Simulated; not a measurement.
Task: Coulomb parameter of the 4f shell of neutral dysprosium in the model configuration [Xe] 4f9 6s2 6p1, as a second difference U = [E(n + 0.5) + E(n - 0.5) - 2 E(n)] / (0.5)^2 with all orbitals relaxed. "Bare": the charge of the atom changes with n. "Screened": the 6p shell takes up the change at fixed total charge, which measures U(4f,4f) + U(6p,6p) - 2 U(4f,6p). Calculated with a radial shooting solver on a logarithmic mesh with Libxc functionals: scalar-relativistic Kohn-Sham, PBE, spin-unpolarised, spherical densities, finite nucleus; Fermi nuclear charge, rms radius 5.2218 fm. Estimate both.

Result: U(bare) = 14.904 eV, U(screened by 6p) = 9.162 eV, against the Slater integral F0(4f,4f) = 31.322 eV with frozen orbitals. The step up makes a negative ion, whose loosely bound charge lowers the bare value.

Run times: 5 timed runs behind this took 0.12 s of wall time each, on one thread (processor not recorded).
